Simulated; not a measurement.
Charge is removed step by step from the 4s down level of the protactinium ion Pa3+, starting from [Ar] 3d10 4s(up 1, down 1) 4p6 4d10 4f14 5s2 5p6 5d10 5f2 6s2 6p6. Calculated with a radial shooting solver on a logarithmic mesh with Libxc functionals: scalar-relativistic Kohn-Sham, PBEsol, spin-polarised, spherical densities, finite nucleus; open shells are filled with parallel spins first (spin-orbit coupling, left out, can overturn this in heavy ions); Fermi nuclear charge, rms radius 5.6995 fm.

[
 {"removed (e)": "0", "E - E(0) (eV)": "0.000", "eigenvalue (eV)": "-1358.4", "E minus straight line (eV)": "0.000"},
 {"removed (e)": "0.125", "E - E(0) (eV)": "169.86", "eigenvalue (eV)": "-1363.4", "E minus straight line (eV)": "-2.224"},
 {"removed (e)": "0.25", "E - E(0) (eV)": "340.35", "eigenvalue (eV)": "-1368.4", "E minus straight line (eV)": "-3.819"},
 {"removed (e)": "0.375", "E - E(0) (eV)": "511.47", "eigenvalue (eV)": "-1373.5", "E minus straight line (eV)": "-4.783"},
 {"removed (e)": "0.5", "E - E(0) (eV)": "683.23", "eigenvalue (eV)": "-1378.6", "E minus straight line (eV)": "-5.111"},
 {"removed (e)": "0.625", "E - E(0) (eV)": "855.62", "eigenvalue (eV)": "-1383.7", "E minus straight line (eV)": "-4.801"},
 {"removed (e)": "0.75", "E - E(0) (eV)": "1028.7", "eigenvalue (eV)": "-1388.9", "E minus straight line (eV)": "-3.847"},
 {"removed (e)": "0.875", "E - E(0) (eV)": "1202.3", "eigenvalue (eV)": "-1394.1", "E minus straight line (eV)": "-2.248"},
 {"removed (e)": "1", "E - E(0) (eV)": "1376.7", "eigenvalue (eV)": "-1399.3", "E minus straight line (eV)": "0.000"}
]

Removing the whole electron costs 1376.7 eV by Delta-SCF, against 1358.4 eV from minus the eigenvalue at the starting occupation. Slater's transition state (half an electron removed) gives 1378.6 eV. Integrating minus the eigenvalue over the occupation (Janak's theorem) gives 1378.7 eV. In this scalar-relativistic scheme the density is built from large components alone, so the theorem holds only approximately. The mean slope of the eigenvalue, de/dn, is 40.9 eV per electron.

Run times: 9 timed runs behind this took 0.4 to 0.43 s of wall time each (median 0.42 s), on one thread (processor not recorded).
